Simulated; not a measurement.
A set of 12 reactions (group exchange), with CCSD(T)/CBS values in kJ/mol:

```json
{"reaction": "`[SH][Al]([Cl])[Cl]` + `C=N` → `N=[CH][Al]([SH])[Cl]` + HCl", "ΔE": "167.1"}
{"reaction": "`FCOC(F)[SiH3]` + `NC(F)S` → `FC([SiH3])S` + `NC(F)OCF`", "ΔE": "-36.0"}
{"reaction": "`S[SiH2][SnH3]` + CH₄ → `C[SiH2][SnH3]` + H₂S", "ΔE": "63.1"}
{"reaction": "`[NH2][AlH][O][SiH2][SiH3]` + `C=C[SiH3]` → `C=C([SiH3])[SiH2][SiH3]` + `[NH2][AlH][OH]`", "ΔE": "98.4"}
{"reaction": "`C[O][Sn]([Cl])([Cl])[SeH]` + `CBC` → `CB(C)[SeH]` + `C[O][SnH]([Cl])[Cl]`", "ΔE": "-8.4"}
{"reaction": "`C[O][Sn]([Cl])([Cl])[SeH]` + `COCF` → `C[O][SnH]([Cl])[Cl]` + `COC(F)[SeH]`", "ΔE": "135.5"}
{"reaction": "`N[SiH](Cl)Br` + `CF` → `N[SiH](Br)CF` + HCl", "ΔE": "115.3"}
{"reaction": "`F[CH2][InH2]` + `C=C(F)[SiH3]` → `[SiH3][InH2]` + `C=C(F)CF`", "ΔE": "-54.2"}
{"reaction": "`C[C](C)([AlH2])S` + `CC#N` → `N#C[CH2][AlH2]` + `CC(C)S`", "ΔE": "-23.7"}
{"reaction": "`C[Si](F)(F)[SnH3]` + `CCI` → `C[Si](F)(F)I` + `C[CH2][SnH3]`", "ΔE": "-87.3"}
{"reaction": "`[F][Ge]([F])([Cl])[SeH]` + `[OH][SnH3]` → `[OH][SnH2][SeH]` + `[F][GeH]([F])[Cl]`", "ΔE": "-37.1"}
{"reaction": "`N#[C][AlH][OH]` + `B[SeH]` → `[OH][AlH][BH][SeH]` + `C#N`", "ΔE": "83.7"}
```

Program: an electronic-structure code. Geometries: PBE0-D4/def2-TZVP. ΔE: electronic, gas phase. CBS: MP2 limit from def2 TZ/QZ plus the TZ coupled-cluster correction, frozen cores. This one scheme is used for every species. Functionals use def2-TZVPP. B3LYP here is the variant with VWN-RPA as its local correlation; programs differ in this. Elements past krypton have def2 core potentials. For Br, Ge, I, In, Se, Sn outer-core shells are correlated without core-valence functions, which leaves a few kJ/mol of doubt a bond. Scalar relativity is left out up to krypton. Each species was taken in one conformer, which may not be the lowest.

**Question.** Give the mean, mean absolute and largest difference (level minus CCSD(T)/CBS, kJ/mol) for: PBE-D4, r2SCAN-D4, B3LYP-D4, ωB97X-V, PBE, r2SCAN, B3LYP, HF/def2-TZVPP, MP2/def2-TZVPP, SCS-MP2/def2-TZVPP, HF/def2-QZVPP, MP2/def2-QZVPP, HF/CBS(def2), CCSD/CBS(def2). (Best estimate.)

**Answer.** The program gave:
```json
{"level": "PBE-D4", "mean": "-3.2", "mean absolute": "7.0", "largest": "-12.8"}
{"level": "r2SCAN-D4", "mean": "-0.8", "mean absolute": "2.8", "largest": "6.9"}
{"level": "B3LYP-D4", "mean": "1.6", "mean absolute": "3.2", "largest": "7.9"}
{"level": "ωB97X-V", "mean": "-0.6", "mean absolute": "3.0", "largest": "-10.3"}
{"level": "PBE", "mean": "-3.0", "mean absolute": "6.7", "largest": "11.7"}
{"level": "r2SCAN", "mean": "-0.7", "mean absolute": "3.2", "largest": "-6.8"}
{"level": "B3LYP", "mean": "1.9", "mean absolute": "4.6", "largest": "9.8"}
{"level": "HF/def2-TZVPP", "mean": "5.8", "mean absolute": "10.1", "largest": "29.1"}
{"level": "MP2/def2-TZVPP", "mean": "0.1", "mean absolute": "3.5", "largest": "-8.7"}
{"level": "SCS-MP2/def2-TZVPP", "mean": "1.2", "mean absolute": "3.4", "largest": "10.3"}
{"level": "HF/def2-QZVPP", "mean": "6.2", "mean absolute": "10.6", "largest": "30.6"}
{"level": "MP2/def2-QZVPP", "mean": "1.2", "mean absolute": "3.4", "largest": "-8.9"}
{"level": "HF/CBS(def2)", "mean": "6.2", "mean absolute": "10.7", "largest": "30.8"}
{"level": "CCSD/CBS(def2)", "mean": "0.7", "mean absolute": "1.8", "largest": "4.8"}
```

The largest T1 diagnostic in the set is 0.014, for `[OH][AlH][BH][SeH]` (customary mark 0.02).

CCSD(T)/CBS is a level of theory with its own doubt, and the functionals carry their triple-zeta basis error, so these figures describe this set and don't rank the functionals.

Wall-clock times of runs on species here (2 to 15 atoms): PBE-D4/def2-TZVPP single point (45 runs), 0.2 to 4.4 s each on 2 to 4 threads, plus one NVIDIA H100 GPU for 2 of the runs; B3LYP-D4/def2-TZVPP single point (45 runs), 0.25 to 9.1 s each on 2 to 4 threads, plus one NVIDIA H100 GPU for 2 of the runs; wB97X-V/def2-TZVPP single point (45 runs), 0.45 to 13 s each on 2 to 4 threads, plus one NVIDIA H100 GPU for 2 of the runs; CCSD(T)/def2-QZVPP single point (10 runs), 0.95 s to 3.2 min each on 2 to 4 threads, plus one NVIDIA H100 GPU for one of the runs; PBE0-D4/def2-TZVP relaxation (45 runs), 0.6 s to 2.1 min each on 2 to 4 threads, plus one NVIDIA H100 GPU for 3 of the runs; PBE0-D4/def2-TZVP vibrational analysis (37 runs), 1.5 s to 3.1 min each on 2 to 4 threads. They ran on various AMD EPYC, Arm Neoverse and Intel Xeon processors (where recorded). Some hosts and some GPUs were shared, and the program was a development build.
